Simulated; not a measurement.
`BC(=C)O[SiH2]F` + CH₃NH₂ → `CN[SiH2]F` + `BC(=C)O`  (ligand exchange at the Si–O bond)

Calculated with an electronic-structure code (gas phase, PBE0-D4/def2-TZVP geometries, no zero-point term in ΔE). CCSD(T)/CBS is the MP2 limit (def2-TZVPP, def2-QZVPP) plus CCSD(T) − MP2 in def2-TZVPP, frozen cores. Functionals use def2-TZVPP. One conformer a species, not always the lowest.

(1) Is it downhill or uphill in electronic energy at CCSD(T)/CBS, and by how much? (Estimate.)

(2) What do these levels give: r2SCAN-D4, ωB97X-V, PBE, r2SCAN, HF/def2-TZVPP, CCSD/CBS(def2)? (Best estimate.)

Largest T1 diagnostic among the species: 0.013.

## Answers

(1) The program gave: Uphill: ΔE = +24.1 kJ/mol.

(2) The calculation gave: r2SCAN-D4 21.9, ωB97X-V 22.4, PBE 13.3, r2SCAN 21.3, HF/def2-TZVPP 32.1, CCSD/CBS(def2) 25.2 kJ/mol.

In def2-TZVPP, CCSD(T) changes the Hartree–Fock value by −7.2 kJ/mol (the triples alone add −1.1 kJ/mol) and MP2 changes it by −7.7 kJ/mol. From PBE to PBE0 (25 % exact exchange), in def2-TZVPP and without D4, ΔE moves by +3.8 kJ/mol.

Wall times of runs on species here: PBE0-D4/def2-TZVP vibrational analysis (3 runs), 25 s to 6.5 min each. They ran on 2 threads of AMD EPYC 7R13 or Intel Xeon at 2.5 GHz (where recorded). Some shared hosts; development build.
